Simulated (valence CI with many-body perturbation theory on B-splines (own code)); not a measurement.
## Fm⁸⁷⁺: calculated level list

Calculated by valence CI with perturbative core correlation (CI+MBPT): three valence electrons over a frozen Dirac-Fock core [Ne], radial functions for each j: 11 s, 11 p, 10 d, 8 f, 5 g, 2 h, with the one-electron correlation potential Σ1, the two-electron term Σ2, the three-electron term Σ3, Breit, model QED; selected CI, second order for the rest, scaled by the run's own slope (own B-spline code, finite nucleus).

No measured spectrum was set against this ion. As an estimate, large intervals hold to a few tenths of a per cent, small ones and those within an open d or f shell to about a per cent.

Levels 91 to 135 of 155, with energies above the lowest level, (3s^2 3p1/2) J=1/2. "Leading %" is the weight of the configuration and term that name the level; weights of strongly mixed levels are sums over their largest components and can fall short. In the jj column 3d3/2^4 stands for four electrons in 3d with j = 3/2. Lifetimes count E1, E2, E3, M1 and M2 decay at the calculated energies, and are blank where another channel may lead or the interval is too uncertain; long ones can be off by a factor of two.

```tsv
No.	Configuration	Term	J	E (eV)	Leading %	Lifetime	Second component	Leading jj
91	3p2 3d	2F	5/2	5758.6	29	9.79 fs	28 % 3p2 3d 4D	3p3/2^2 3d3/2 (99 %)
92	3p2 3d	2F	7/2	5760.0	41	10.0 fs	29 % 3p2 3d 2G	3p3/2^2 3d3/2 (100 %)
93	3p2 3d	4P	1/2	5760.4	52	9.53 fs	22 % 3p2 3d 2P	3p3/2^2 3d3/2 (100 %)
94	3p2 3d	2D	3/2	5791.3	71	9.92 fs	13 % 3p2 3d 4D	3p3/2^2 3d3/2 (99 %)
95	3p 3d2	4F°	3/2	6054.8	29	10.5 fs	27 % 3p 3d2 4D°	3p3/2 3d3/2^2 (100 %)
96	3p2 3d	2F	7/2	6056.4	50	13.5 fs	40 % 3p2 3d 4D	3p3/2^2 3d5/2 (100 %)
97	3p2 3d	4F	9/2	6056.8	65	13.8 fs	34 % 3p2 3d 2G	3p3/2^2 3d5/2 (100 %)
98	3p 3d2	4F°	5/2	6065.0	32	10.8 fs	20 % 3p 3d2 2F°	3p3/2 3d3/2^2 (99 %)
99	3p 3d2	2G°	7/2	6065.0	35	11.1 fs	28 % 3p 3d2 2F°	3p3/2 3d3/2^2 (100 %)
100	3p 3d2	4D°	1/2	6066.6	70	10.5 fs	26 % 3p 3d2 2P°	3p3/2 3d3/2^2 (100 %)
101	3p2 3d	2P	1/2	6075.7	63	13.0 fs	23 % 3p2 3d 2S	3p3/2^2 3d5/2 (100 %)
102	3p2 3d	2D	5/2	6102.4	73	13.4 fs	18 % 3p2 3d 4D	3p3/2^2 3d5/2 (100 %)
103	3p 3d2	2P°	3/2	6106.2	39	10.6 fs	18 % 3p 3d2 4P°	3p3/2 3d3/2^2 (99 %)
104	3p2 3d	2P	3/2	6114.5	46	12.9 fs	25 % 3p2 3d 2D	3p3/2^2 3d5/2 (99 %)
105	3p2 3d	2D	5/2	6119.9	52	13.0 fs	23 % 3p2 3d 4P	3p3/2^2 3d5/2 (99 %)
106	3p 3d2	4G°	9/2	6356.0	60	15.9 fs	21 % 3p 3d2 2G°	3p3/2 3d3/2 3d5/2 (100 %)
107	3p 3d2	4F°	7/2	6364.7	33	15.3 fs	24 % 3p 3d2 4D°	3p3/2 3d3/2 3d5/2 (100 %)
108	3p 3d2	2H°	11/2	6381.0	74	16.8 fs	26 % 3p 3d2 4G°	3p3/2 3d3/2 3d5/2 (99 %)
109	3p 3d2	4P°	5/2	6383.7	44	15.1 fs	24 % 3p 3d2 4D°	3p3/2 3d3/2 3d5/2 (100 %)
110	3p 3d2	4D°	3/2	6384.4	45	14.8 fs	37 % 3p 3d2 2D°	3p3/2 3d3/2 3d5/2 (100 %)
111	3p 3d2	4D°	5/2	6384.9	50	15.1 fs	25 % 3p 3d2 2F°	3p3/2 3d3/2 3d5/2 (100 %)
112	3p 3d2	2S°	1/2	6385.0	41	14.7 fs	26 % 3p 3d2 4P°	3p3/2 3d3/2 3d5/2 (100 %)
113	3d3	2D	3/2	6387.8	44	11.6 fs	37 % 3d3 4F	3d3/2^3 (100 %)
114	3p 3d2	2G°	7/2	6392.1	42	15.6 fs	21 % 3p 3d2 4D°	3p3/2 3d3/2 3d5/2 (100 %)
115	3p 3d2	2G°	7/2	6409.5	39	15.2 fs	23 % 3p 3d2 4F°	3p3/2 3d3/2 3d5/2 (99 %)
116	3p 3d2	2D°	5/2	6411.0	47	14.9 fs	19 % 3p 3d2 4D°	3p3/2 3d3/2 3d5/2 (99 %)
117	3p 3d2	2G°	9/2	6416.4	70	15.7 fs	18 % 3p 3d2 2H°	3p3/2 3d3/2 3d5/2 (100 %)
118	3p 3d2	2P°	3/2	6417.4	34	14.5 fs	28 % 3p 3d2 4S°	3p3/2 3d3/2 3d5/2 (99 %)
119	3p 3d2	2D°	3/2	6431.2	55	14.9 fs	16 % 3p 3d2 4P°	3p3/2 3d3/2 3d5/2 (99 %)
120	3p 3d2	2F°	5/2	6438.4	72	14.9 fs	18 % 3p 3d2 2D°	3p3/2 3d3/2 3d5/2 (100 %)
121	3p 3d2	2P°	1/2	6444.9	74	14.8 fs	12 % 3p 3d2 4D°	3p3/2 3d3/2 3d5/2 (99 %)
122	3s2 4s	2S	1/2	6566.7	99	3.13 fs		3s^2 4s (99 %)
123	3p 3d2	4G°	11/2	6680.7	74	28.2 fs	26 % 3p 3d2 2H°	3p3/2 3d5/2^2 (99 %)
124	3s2 4p	2P°	1/2	6690.2	99	10.7 fs		3s^2 4p1/2 (99 %)
125	3p 3d2	2D°	5/2	6699.0	51	26.1 fs	20 % 3p 3d2 4P°	3p3/2 3d5/2^2 (100 %)
126	3d3	4F	5/2	6699.1	77	17.1 fs	20 % 3d3 2D	3d3/2^2 3d5/2 (100 %)
127	3p 3d2	2F°	7/2	6701.7	50	26.9 fs	41 % 3p 3d2 4D°	3p3/2 3d5/2^2 (100 %)
128	3p 3d2	4F°	9/2	6706.2	54	26.2 fs	40 % 3p 3d2 2G°	3p3/2 3d5/2^2 (100 %)
129	3d3	4P	3/2	6708.8	38	16.8 fs	35 % 3d3 4F	3d3/2^2 3d5/2 (100 %)
130	3d3	2H	9/2	6709.9	51	18.1 fs	40 % 3d3 2G	3d3/2^2 3d5/2 (100 %)
131	3d3	2G	7/2	6713.4	51	17.6 fs	26 % 3d3 2F	3d3/2^2 3d5/2 (100 %)
132	3d3	4P	1/2	6717.5	55	16.7 fs	45 % 3d3 2P	3d3/2^2 3d5/2 (100 %)
133	3p 3d2	2P°	1/2	6729.0	64	24.9 fs	22 % 3p 3d2 2S°	3p3/2 3d5/2^2 (100 %)
134	3p 3d2	2F°	7/2	6749.4	51	24.8 fs	21 % 3p 3d2 4D°	3p3/2 3d5/2^2 (99 %)
135	3p 3d2	2D°	5/2	6754.9	59	24.3 fs	15 % 3p 3d2 2F°	3p3/2 3d5/2^2 (100 %)
```

Where two levels of one J and parity lie close, their mixing, g and order are uncertain.

Time and hardware: a run of the calculation behind this took 68 s on one thread of Arm Neoverse V1. The host was shared, so the time is rough.
